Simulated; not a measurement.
All-electron atom: Re+ in [Xe] 4f14 5d5 6p1 (not the ground configuration).

Method: scalar-relativistic Kohn-Sham, r2SCAN, spin-polarised, spherical densities, finite nucleus; open shells are filled with parallel spins first (spin-orbit coupling, left out, can overturn this in heavy ions); meta-GGA in the generalised Kohn-Sham scheme; Fermi nuclear charge, rms radius 5.3698 fm; computed with a radial shooting solver on a logarithmic mesh with Libxc functionals.

Energy parts (hartree):
total: -16690.9171
kinetic: 18438.8868
electron-nucleus: -41288.5673
Hartree: 6489.6665
exchange-correlation: -330.9031

Orbitals (lengths in bohr, moments of r in powers of bohr; <r^-3> diverges for s and p1/2):
orbital  occ.  eigenvalue (hartree)  <r^-3>
1s down     1             -2636.386       -
1s up       1             -2636.385       -
2s up       1             -458.3471       -
2s down     1             -458.3329       -
2p up       3             -399.9709   20810
2p down     3             -399.9599   20810
3s up       1             -106.7338       -
3s down     1             -106.7331       -
3p up       3             -89.44028    4678
3p down     3             -89.43834    4677
3d up       5             -69.79374   595.0
3d down     5             -69.78600   594.9
4s up       1             -22.74804       -
4s down     1             -22.73746       -
4p up       3             -17.04993    1089
4p down     3             -17.04087    1088
4d up       5              -9.86296   119.4
4d down     5              -9.85192   119.4
5s up       1              -3.57205       -
5s down     1              -3.47715       -
5p up       3              -2.16147   157.9
5p down     3              -2.03049   166.2
4f up       7              -1.90479   20.85
4f down     7              -1.88267   21.04
5d up       5              -0.58155   8.639
5d down     0              -0.39074   9.285
6p up       1              -0.30033   15.07

The highest occupied level is 6p up at -8.172 eV. The configuration is held as typed, so some empty levels lie below it. Spin moment in Bohr magnetons: 6. The density falls to 0.001 e/bohr^3 at r = 4.50 bohr.

The calculation behind this took 0.21 s of wall time on one thread (processor not recorded).
